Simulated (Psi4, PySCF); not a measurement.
PySCF was given this input:
```python
from pyscf import gto, scf, mp

mol = gto.Mole()
mol.atom = '''
    C    -0.45183681    0.10092825    0.01790786
    N     0.72065463   -0.16097496   -0.02856204
    H    -1.37137547   -0.66351356    0.09251009
    H    -0.96218607    1.18476876   -0.00002295
'''
mol.basis = 'def2-svp'
mol.charge = -1
mol.verbose = 3
mol.build()

mf = scf.RHF(mol)
mf.kernel()

pt = mp.MP2(mf, frozen=2)
pt.kernel()
print('E(MP2) = %.10f' % pt.e_tot)
```

### Question
Convert this to an input for Psi4.

### Answer
One answer among several that fit: 
```
memory 2 GB

molecule mol {
-1 1
C    -0.451837    0.100928    0.017908
N     0.720655   -0.160975   -0.028562
H    -1.371375   -0.663514    0.092510
H    -0.962186    1.184769   -0.000023
}

set {
  basis def2-svp
  reference rhf
  freeze_core true
  mp2_type conv
  scf_type pk
  puream true
  d_convergence 1e-8
}

energy('mp2')
print_variables()
```

Both were run: PySCF gave -93.597847 Eh and Psi4 -93.597847 Eh, 0.000 mEh apart.
